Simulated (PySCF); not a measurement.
Al2(mu-Br)2(H)4 (Al2Br2H4), SMILES [AlH2][Br].[AlH2][Br] (of the two monomers; the molecule is their bridged dimer), neutral, multiplicity 1.

Coordinates come from a PBE-D3(BJ)/def2-SVP optimisation. The isomer is the one that the SMILES or the coordinates give; other isomers of the formula were not compared.

All values below come from PySCF with PBE-D3(BJ)/def2-SVP.

Frequencies are harmonic and unscaled.

```json
[
 {"mode": "1", "ν (cm⁻¹)": "15", "IR (km/mol)": "0.1", "moving atoms (share of kinetic energy)": "Al 59 %, Br 25 %, H 17 %"},
 {"mode": "2", "ν (cm⁻¹)": "126", "IR (km/mol)": "0.0", "moving atoms (share of kinetic energy)": "Br 79 %, Al 19 %"},
 {"mode": "3", "ν (cm⁻¹)": "214", "IR (km/mol)": "0.0", "moving atoms (share of kinetic energy)": "Al 75 %, Br 24 %"},
 {"mode": "4", "ν (cm⁻¹)": "275", "IR (km/mol)": "89.9", "moving atoms (share of kinetic energy)": "Al 70 %, Br 27 %"},
 {"mode": "5", "ν (cm⁻¹)": "288", "IR (km/mol)": "26.5", "moving atoms (share of kinetic energy)": "Al 65 %, Br 27 %, H 9 %"},
 {"mode": "6", "ν (cm⁻¹)": "289", "IR (km/mol)": "0.0", "moving atoms (share of kinetic energy)": "Al 74 %, Br 21 %"},
 {"mode": "7", "ν (cm⁻¹)": "412", "IR (km/mol)": "0.0", "moving atoms (share of kinetic energy)": "H 98 %"},
 {"mode": "8", "ν (cm⁻¹)": "428", "IR (km/mol)": "0.0", "moving atoms (share of kinetic energy)": "H 100 %"},
 {"mode": "9", "ν (cm⁻¹)": "428", "IR (km/mol)": "0.0", "moving atoms (share of kinetic energy)": "H 89 %, Al 11 %"},
 {"mode": "10", "ν (cm⁻¹)": "442", "IR (km/mol)": "61.5", "moving atoms (share of kinetic energy)": "H 87 %, Al 11 %"},
 {"mode": "11", "ν (cm⁻¹)": "578", "IR (km/mol)": "0.0", "moving atoms (share of kinetic energy)": "H 96 %"},
 {"mode": "12", "ν (cm⁻¹)": "675", "IR (km/mol)": "490.5", "moving atoms (share of kinetic energy)": "H 90 %, Al 10 %"},
 {"mode": "13", "ν (cm⁻¹)": "701", "IR (km/mol)": "604.9", "moving atoms (share of kinetic energy)": "H 96 %"},
 {"mode": "14", "ν (cm⁻¹)": "719", "IR (km/mol)": "0.1", "moving atoms (share of kinetic energy)": "H 95 %"},
 {"mode": "15", "ν (cm⁻¹)": "1904", "IR (km/mol)": "182.1", "moving atoms (share of kinetic energy)": "H 99 %"},
 {"mode": "16", "ν (cm⁻¹)": "1908", "IR (km/mol)": "0.0", "moving atoms (share of kinetic energy)": "H 99 %"},
 {"mode": "17", "ν (cm⁻¹)": "1929", "IR (km/mol)": "0.1", "moving atoms (share of kinetic energy)": "H 94 %"},
 {"mode": "18", "ν (cm⁻¹)": "1931", "IR (km/mol)": "342.9", "moving atoms (share of kinetic energy)": "H 94 %"}
]
```
